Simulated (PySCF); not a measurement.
Isomers of C2H9GeNOSi and their computed core-level spectra.

Theory: delta-SCF UKS SCAN, pcX-2 on the ionised atom, pcseg-1 elsewhere, spin-free X2C (PySCF). Geometries: PBE0-D3(BJ)/def2-SVP; isolated species, one conformer each.

Line lists (1s up to Mg, 2p3/2 beyond, nothing for Ge; areas count atoms within a level, one atom standing for each set equivalent by bonding):
1. C 1s: 291.14 (area 1), 293.61 (area 1) eV; N 1s: 404.55 eV; O 1s: 536.90 eV; Si 2p3/2: 107.38 eV
2. C 1s: 290.96 (area 1), 291.45 (area 1) eV; N 1s: 404.67 eV; O 1s: 537.41 eV; Si 2p3/2: 107.11 eV
3. C 1s: 290.89 (area 1), 292.62 (area 1) eV; N 1s: 404.18 eV; O 1s: 537.54 eV; Si 2p3/2: 106.84 eV

Structures:
A. `C/N=C\[SiH2][O][GeH3]`
B. `C([N]([GeH3])[SiH3])(C)=O`
C. `[SiH2]([NH][GeH3])C(=O)C`

Q: Match each list to its structure.

A: 
- 1 = B: another candidate has the same counts of sites, so positions decide. C 1s: 291.14 methyl carbon next to a carbonyl, 293.61 amide carbonyl carbon; N 1s: 404.55 amide nitrogen; O 1s: 536.90 amide oxygen; Si 2p3/2: 107.38 SiH3 silicon.
- 2 = A: another candidate has the same counts of sites, so positions decide. C 1s: 290.96 C=N carbon, 291.45 N-methyl carbon; N 1s: 404.67 C=N nitrogen; O 1s: 537.41 oxygen bonded to Ge and Si; Si 2p3/2: 107.11 oxygen-bound silicon.
- 3 = C: another candidate has the same counts of sites, so positions decide. C 1s: 290.89 methyl carbon next to a carbonyl, 292.62 carbonyl carbon; N 1s: 404.18 silicon-bound nitrogen; O 1s: 537.54 carbonyl oxygen; Si 2p3/2: 106.84 SiH2 silicon.

Spin–orbit and ligand-field terms were added within each 2p shell after the spin-free SCF. 1 of these hole states is spin-contaminated (⟨S²⟩ 0.94, against 0.75; counted from 0.85) and less certain.

Run times: 3 timed runs behind this (inputs of 15 atoms) took 32 to 84 s of wall time each, on one thread of AMD EPYC 9R45 (where recorded). Some hosts were shared, so the times are rough.
